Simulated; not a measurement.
Kinetic energies: the exact non-interacting value of the Kohn-Sham orbitals and orbital-free approximations, as 100 (|E| - |E exact|)/|E exact|, negative where the magnitude is too small. Species: Au [Xe] 4f14 5d10 6s1; Rf2+ [Rn] 5f14 7s2; C3+ [He] 2s1. All-electron calculation, non-relativistic Kohn-Sham, PBE, spin-polarised, spherical densities, point nucleus. Program: a radial shooting solver on a logarithmic mesh with Libxc functionals. Every spin shell is full or empty, so the densities are truly spherical. Functionals are evaluated on that one density, not self-consistently.

functional,Au,Rf2+,C3+
exact (hartree),17864.8,34334.7,34.6755
Thomas-Fermi,-4.65,-4.23,-9.94
TF + vW/5,+2.47,+2.25,+8.96
APBEK,+0.04,+0.06,+0.32
Perdew 92,-0.69,-0.62,+0.58
Thakkar,-0.79,-0.84,+0.58
Pearson,-0.85,-0.75,-3.95
LKT,+15.98,+14.43,+55.87
PG1,+12.45,+11.22,+48.54
DePristo-Kress,-0.21,-0.19,-0.11

Run times: 3 timed runs behind this needed 0.12 to 0.51 s of wall time each, on one thread (processor not recorded).
